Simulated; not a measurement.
A nudged elastic band was laid between two geometries of CH$_{3}$F$_{2}$NOSi (9 atoms, charge 0, multiplicity 1).

All numbers below come from RKS PBE-D4/def2-SVP.

```
movable images  : 5
climbing image  : yes
spring          : 5.0 eV/Å²
optimiser       : quadratic models (default)
start path      : through a guess of the saddle point
force threshold : 0.05 eV/Å
iteration limit : 60
end points      : relaxed
```

First end point:

```xyz
9
Properties=species:S:1:pos:R:3
F 2.133 -1.253 0.501
Si 0.564 -0.960 0.239
F -0.082 -2.444 0.172
N 0.117 0.221 -0.915
C -0.534 0.969 0.173
O -0.163 0.128 1.297
H -0.189 0.270 -1.885
H -1.643 1.032 0.079
H -0.115 1.991 0.321
```

Last end point:

```xyz
9
Properties=species:S:1:pos:R:3
F 1.645 -0.851 0.862
Si 0.150 -0.702 0.249
F -0.282 -2.181 -0.253
N 0.125 0.369 -1.164
C -0.081 1.692 -1.192
O -0.868 -0.073 1.370
H 0.286 -0.078 -2.082
H -0.640 -0.205 2.307
H -0.248 1.983 -0.113
```

(1) Which bonds break or form, and what moves?

(2) Give the energies along the band, and the barrier.

(3) What is the geometry of the highest image?

## Answers

(1) Bonds broken: C5–O6, C5–H8. Bonds formed: O6–H8.

(2) The forces met the threshold. The highest image is number 2 of 0 to 6, 64.8 kcal/mol above the first end and 29.7 kcal/mol above the last; the last end lies 35.0 kcal/mol above the first. Beside the main top the profile has a ripple of under 15 meV (maxima at images 2, 5), which may be a very shallow well or noise. Neighbouring images differ by up to 2.4 eV, so the band resolves the path poorly. A vibrational analysis at the climbing image gives one clearly imaginary mode, 1201i cm⁻¹: a first-order saddle point. The orbitals stay closed-shell, which can raise the energy where a bond breaks towards radicals; this wasn't checked here.

| image | path coordinate (Å) | energy (kcal/mol) | C5–O6 (Å) | C5–H8 (Å) | O6–H8 (Å) |
| --- | --- | --- | --- | --- | --- |
| 0 | 0.00 | 0.0 | 1.45 | 1.12 | 2.12 |
| 1 | 1.08 | 9.9 | 1.52 | 1.09 | 1.97 |
| 2 | 2.16 | 64.8 | 2.20 | 1.38 | 1.21 |
| 3 | 3.60 | 36.2 | 3.27 | 3.02 | 0.97 |
| 4 | 5.04 | 35.3 | 3.26 | 3.32 | 0.97 |
| 5 | 6.48 | 35.4 | 3.25 | 3.56 | 0.97 |
| 6 | 7.93 | 35.0 | 3.21 | 4.02 | 0.97 |

(3) 
```xyz
9
Properties=species:S:1:pos:R:3:forces:R:3
F 1.868 -0.676 0.876 0.00 0.00 0.00
Si 0.374 -0.799 0.281 0.00 0.00 0.00
F 0.162 -2.331 -0.178 0.00 0.00 0.00
N 0.139 0.295 -1.132 0.00 0.00 0.00
C -0.332 1.285 -0.298 0.00 0.00 0.00
O -0.804 -0.188 1.264 0.00 0.00 0.00
H -0.622 -0.080 -1.726 0.00 0.00 0.00
H -1.219 0.737 0.608 0.00 0.00 0.00
H 0.523 1.710 0.288 0.00 0.00 0.00
```

Run time: 5 min on 2 threads of Arm Neoverse V1 (shared host), peak memory 0.15 GiB.
